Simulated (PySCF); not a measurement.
C10H10FN.
Structure used (PBE0-D3(BJ)/def2-SVP), in Å, numbered top down from 1:
```xyz
22
C10H10FN angstrom
C      4.2167   -0.5151   -0.5183
C      2.9750   -0.4088   -0.0449
C      1.9897    0.6541   -0.4405
C      0.7584    0.0792   -1.0708
C     -0.4739    0.1886   -0.5592
C     -1.0267    0.8444    0.6956
C     -2.4296    0.2474    0.3399
C     -3.5286    1.1906    0.2114
N     -4.3897    1.9581    0.1159
C     -1.8090   -0.2783   -0.9489
C     -2.3509   -0.8797   -2.0079
F     -3.6489   -1.1425   -2.0650
H      4.6143    0.1990   -1.2472
H      4.8852   -1.3161   -0.1922
H      2.6107   -1.1481    0.6794
H      1.7050    1.2442    0.4476
H      2.4764    1.3533   -1.1430
H      0.8975   -0.4823   -2.0016
H     -0.6148    0.4963    1.6540
H     -1.0093    1.9441    0.6768
H     -2.7337   -0.5620    1.0237
H     -1.7987   -1.1949   -2.8975
```

The calculation used PBE0-D3(BJ)/def2-SVP geometry optimisation, gas phase in PySCF 2.14.0.

Masses are those of the commonest isotopes; rigid-rotor values at the optimised geometry. The values belong to one conformer with, in the numbering `[CH2:1]=[CH:2][CH2:3]/[CH:4]=[C:5]1\[CH2:6][C@@H:7]([C:8]#[N:9])\[C:10]1=[CH:11]/[F:12]`, C1–C2–C3–C4 119°, C2–C3–C4–C5 117°.

Question: Give the principal moments of inertia and the rotational constants in cm⁻¹.

Answer: Ia = 265.48, Ib = 1233.97, Ic = 1435.35 u·Å²; 505379 MHz·u·Å²/I gives 1904, 409.6 and 352.1 MHz, that is A = 0.06350, B = 0.01366, C = 0.01174 cm⁻¹.

Question: Classify the top.

Answer: A near-prolate asymmetric top; Ray's κ = -0.926.

Question: What does the inertial defect say?

Answer: Not planar: Δ = Ic − Ia − Ib = -64.09 u·Å². For a rigid frame Δ = −2 Σ m c², so Σ m c² = 32.05 u·Å² lies off the ab plane: 12.13 from hydrogen and 19.92 from heavier atoms. The atom farthest from that plane is 1.75 Å away.

Question: Give the other two planar moments, Paa and Pbb, and the rms extents of the mass along the axes.

Answer: Paa = Σ m a² = (Ib + Ic − Ia)/2 = 1201.92 and Pbb = Σ m b² = (Ia + Ic − Ib)/2 = 233.43 u·Å². With the mass M = 163.08 u, the rms extents √(P/M) along a, b and c are 2.71, 1.20, 0.44 Å.

Question: List the rotational levels J(Ka,Kc) to J = 2 (MHz).

Answer: Above 0(0,0):
J = 1: 1(0,1) 762, 1(1,1) 2256, 1(1,0) 2313
J = 2: 2(0,2) 2283, 2(1,2) 3722, 2(1,1) 3894, 2(2,1) 8376, 2(2,0) 8378
The levels of one J sum to (2J + 1)J(J + 1)(A + B + C)/3.

Question: Which types of transition are allowed, and where do some lines up to J = 3 fall?

Answer: The dipole components are |μa| = 4.50 D, |μb| = 1.17 D, |μc| = 1.20 D. Intensities carry the squares of the components, which stand as 1.00 : 0.07 : 0.07 (a : b : c). Some lines, for components of 0.1 D or more:

```csv
type,branch,"J(Ka,Kc)",MHz,lower level (cm⁻¹)
a,R,"1(0,1) ← 0(0,0)",762,0.000
c,Q,"2(1,2) ← 2(0,2)",1438,0.076
c,Q,"1(1,1) ← 1(0,1)",1494,0.025
a,R,"2(0,2) ← 1(0,1)",1522,0.025
b,Q,"3(1,2) ← 3(0,3)",1702,0.152
a,R,"3(2,1) ← 2(2,0)",2291,0.279
c,Q,"2(2,1) ← 2(1,1)",4482,0.130
b,R,"3(2,2) ← 2(1,1)",6767,0.130
c,R,"3(2,2) ← 2(1,2)",6940,0.124
c,Q,"3(3,1) ← 3(2,1)",7607,0.356
b,Q,"3(3,1) ← 3(2,2)",7615,0.356
```

No frequency check. These are rigid-rotor constants of the computed structure; measured ground-state constants (B0) also hold zero-point vibration. Quadrupole hyperfine structure (14N) is left out.

Run time: the PBE0-D3(BJ)/def2-SVP geometry optimisation behind this (22 atoms in its input) took 7.6 min of wall time on one thread (processor not recorded).
